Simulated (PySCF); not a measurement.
A geometry optimisation on `CC(F)(F)C1=CC1`.

Computed with PBE0-D3(BJ)/def2-SVP geometry optimisation, gas phase (PySCF 2.14.0). Start geometry: GFN2-xTB. The command runs a driver script over a list of jobs; the input below is this job's line of settings and its coordinates in Å.

Command:
```bash
OMP_NUM_THREADS=1 python probes_run.py task.json out
```

Input:
```
{"job": {"xc": "PBE0", "basis": "def2-SVP", "d3": "d3bj", "grid": 1, "shake": 0.01, "kind": "geom"}, "charge": 0, "multiplicity": 1}
C     -1.686680    -0.117290    -0.521910
C     -0.769540    -0.342240     0.639090
F     -1.131150     0.479610     1.678230
F     -0.910890    -1.603000     1.123740
C      0.648470    -0.135330     0.278320
C      1.879300    -0.529620     0.201910
C      1.630340     0.853450    -0.301940
H     -2.715030    -0.255510    -0.204290
H     -1.468080    -0.769380    -1.316730
H     -1.599820     0.932780    -0.853460
H      2.608060    -1.290830     0.353420
H      1.941530     1.709200     0.293530
H      1.579300     1.051280    -1.380250
```

Output:
```
step   0  E = -393.03090090  max force = 0.031822
step   1  E = -393.03405158  max force = 0.007083
step   2  E = -393.03421859  max force = 0.001473
step   3  E = -393.03424179  max force = 0.000737
step   4  E = -393.03426468  max force = 0.001349
step   5  E = -393.03428481  max force = 0.001350
step   6  E = -393.03429259  max force = 0.000605
step   7  E = -393.03429685  max force = 0.000599
step   8  E = -393.03430016  max force = 0.000796
step   9  E = -393.03430347  max force = 0.001199
step  10  E = -393.03430201  max force = 0.001172
step  11  E = -393.03429887  max force = 0.001048
step  12  E = -393.03429306  max force = 0.001582
step  13  E = -393.03429917  max force = 0.001407
step  14  E = -393.03430623  max force = 0.001169
step  15  E = -393.03431233  max force = 0.000926
step  16  E = -393.03431785  max force = 0.000656
step  17  E = -393.03432237  max force = 0.000372
optimisation converged
```

Energies in Eh; «max force» is the largest Cartesian gradient component in Eh/bohr.

Task: How much energy does the optimisation release, in kcal/mol?

Result: E(step 0) − E(last step) = 0.003421 Eh, which is 2.1 kcal/mol.

Summary of the converged run: final energy -393.03432 Eh after 17 steps; dipole 1.97 D.

Task: Where do the atoms end?

Result: 0.112 Å rms from the input after alignment:
```
atom  x, y, z in Å
C1    -1.4604   -0.1284   -0.6559
C2    -0.5626   -0.2416    0.5502
F3    -1.0082    0.6080    1.5174
F4    -0.6485   -1.4962    1.0628
C5     0.8588    0.0709    0.2675
C6     2.0980   -0.2981    0.1856
C7     1.8149    1.1323   -0.1775
H8    -2.4931   -0.3382   -0.3442
H9    -1.1553   -0.8540   -1.4212
H10   -1.4054    0.8861   -1.0718
H11    2.8564   -1.0691    0.2889
H12    2.0868    1.9386    0.5211
H13    1.8395    1.4423   -1.2347
```

Hardware: one thread, Arm Neoverse V2 (aarch64), shared host. Cost: 1.8 min, 0.54 GiB resident at most.
Labels such as C1 count atoms from 1, the log's own numbers from 0.
